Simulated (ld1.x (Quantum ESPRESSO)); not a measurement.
Building the RRKJ potential for bismuth (PBEsol, scalar-relativistic).

bismuth (Bi), norm-conserving RRKJ (Kleinman–Bylander form), made with ld1.x (Quantum ESPRESSO) 7.5 (PBEsol, scalar-relativistic). Core [Xe] 4f14 5d10, reference 6s2 6p3. Waves: 6s (bound): rc 1.70 bohr; 6d channel at 0.45 Ry: rc 1.95 bohr; 6p (bound): rc 2.35 bohr. Local part: the p channel. Core correction: a·sin(br)/r model core, default radius (core density twice the valence density). rho0 = 0.001.

All-electron outer shells of the reference configuration (PBEsol, scalar-relativistic, ld1.x):

```tsv
shell	level (eV)	outermost node (bohr)	outermost maximum (bohr)
5p	-95.82	0.48	0.86
5d	-27.06	0.51	1.03
6s	-14.53	0.98	1.86
6p	-4.60	1.14	2.44
```

(1) Does the generator finish with these settings?

Answers

(1) No. ld1.x (Quantum ESPRESSO) 7.5 stopped with "compute_chi: n is too large": the Bessel-function wave could not be built (negative determinant in compute_phi), and the routine for χ then failed on it.

Timing: the calculation behind this lasted 0.17 s of wall time on one thread (processor not recorded).
